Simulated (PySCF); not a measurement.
## Vertical excitation energies

Species: SiH(NMeEt)3, C9H25N3Si.
Geometry (PBE0-D3(BJ)/def2-SVP, Å), atoms numbered from 1 in this order:
```xyz
38
C9H25N3Si angstrom
Si     0.004   -0.036    0.249
H     -0.073   -0.191    1.739
N      1.671   -0.097   -0.225
C      2.156   -0.843   -1.354
C      2.646    0.688    0.500
C      3.636   -0.135    1.314
H      2.608   -0.186   -2.126
H      2.922   -1.591   -1.077
H      1.324   -1.387   -1.823
H      3.200    1.345   -0.203
H      2.106    1.373    1.177
H      4.347    0.518    1.845
H      3.106   -0.748    2.059
H      4.224   -0.812    0.676
N     -0.689    1.489   -0.197
C     -0.091    2.410   -1.125
C     -1.971    1.870    0.354
C     -1.914    3.023    1.347
H     -0.749    2.605   -1.996
H      0.144    3.392   -0.670
H      0.852    1.992   -1.505
H     -2.673    2.123   -0.467
H     -2.410    0.987    0.852
H     -2.918    3.265    1.728
H     -1.273    2.765    2.204
H     -1.507    3.936    0.885
N     -0.891   -1.335   -0.468
C     -1.733   -1.183   -1.625
C     -0.771   -2.672    0.070
C     -2.021   -3.176    0.781
H     -1.379   -1.792   -2.481
H     -2.783   -1.471   -1.432
H     -1.739   -0.130   -1.943
H     -0.494   -3.379   -0.739
H      0.076   -2.688    0.777
H     -1.873   -4.198    1.162
H     -2.269   -2.522    1.631
H     -2.891   -3.196    0.107
```

The calculation used TDDFT CAM-B3LYP/def2-SVPD, vertical, gas phase, core orbitals frozen in the response in PySCF 2.14.0, density-fitted response routines.

Problem. Predict the UV-vis stick spectrum at this level.

Solution. 

```tsv
state	E (eV)	λ (nm)	f	|μ| (D)	main configurations (H = HOMO, L = LUMO)
S1	5.86	211.5	0.011	0.69	H→L (82%)
S2	6.08	203.8	0.015	0.80	H-1→L (56%), H→L+1 (25%)
S3	6.11	203.0	0.015	0.81	H-2→L (54%), H→L+2 (27%)
S4	6.47	191.6	0.035	1.19	H→L+1 (24%), H→L+4 (14%), H-1→L+2 (8%)
S5	6.48	191.4	0.036	1.21	H→L+2 (22%), H→L+5 (14%), H→L+4 (9%)
S6	6.60	187.8	0.021	0.92	H→L+3 (80%)
S7	6.74	184.0	0.0060	0.49	H-1→L+2 (30%), H-2→L+1 (25%), H-1→L+4 (10%)
S8	6.79	182.5	0.0009	0.19	H-1→L+3 (32%), H→L+6 (12%), H→L+4 (11%)
S9	6.81	182.1	0.0007	0.17	H-2→L+3 (30%), H→L+7 (13%), H→L+5 (11%)
```

Triplets, Tamm–Dancoff:

```json
{"state": "T1", "E (eV)": "5.77", "λ (nm)": "215.0", "main configurations (H = HOMO, L = LUMO)": "H→L (78%)"}
{"state": "T2", "E (eV)": "5.98", "λ (nm)": "207.3", "main configurations (H = HOMO, L = LUMO)": "H-1→L (51%), H→L+1 (26%)"}
{"state": "T3", "E (eV)": "6.00", "λ (nm)": "206.5", "main configurations (H = HOMO, L = LUMO)": "H-2→L (49%), H→L+2 (28%)"}
{"state": "T4", "E (eV)": "6.34", "λ (nm)": "195.7", "main configurations (H = HOMO, L = LUMO)": "H→L+1 (22%), H→L+4 (12%), H→L+5 (11%)"}
```

The lowest singlet lies at 5.86 eV (212 nm, ultraviolet) and is weak; its leading configuration is HOMO→LUMO (82%). The most intense listed level is S4/S5 at 6.47 eV (192 nm, f = 0.071 summed), 0.61 eV above S1. S4/S5 lie within about 0.01 eV of each other. Löwdin shares by element: HOMO nitrogen 57%, silicon 6% (atoms not listed hold the other 37%); LUMO carbon 19% or more, silicon 5% (atoms not listed hold the other 76%). The listed states span 0.95 eV, and the widest gap between neighbours is 0.36 eV (S3 to S4). The oscillator strengths of these states sum to 0.141; summed over the whole spectrum of an exact calculation they would give the number of electrons, 114 (Thomas–Reiche–Kuhn). Of the 9 states listed, 6 reach f = 0.01 and none stays under 0.0005. Orbitals of the list HOMO-3 to LUMO+2 that lie within 0.01 eV of each other are written together with a slash and their weights summed (≥ marks a lower bound); for degenerate orbitals outside that list single weights are arbitrary. Singlets were solved by full linear response, triplets in the Tamm–Dancoff approximation. The highest level found (7.00 eV, f 0.0095 so far) is left out, since the window may have cut off a degenerate partner.

One conformer stands for the species.

Without π bonds the low states are Rydberg-like; a valence basis with one diffuse set may place them up to an eV too high.

Timing: the TDDFT CAM-B3LYP/def2-SVPD run behind this (38 atoms in its input) took 3.4 min (wall time) on 2 threads of AMD EPYC 9R45, with a peak memory of 4.3 GiB. The host was shared with other jobs, which can slow a run.
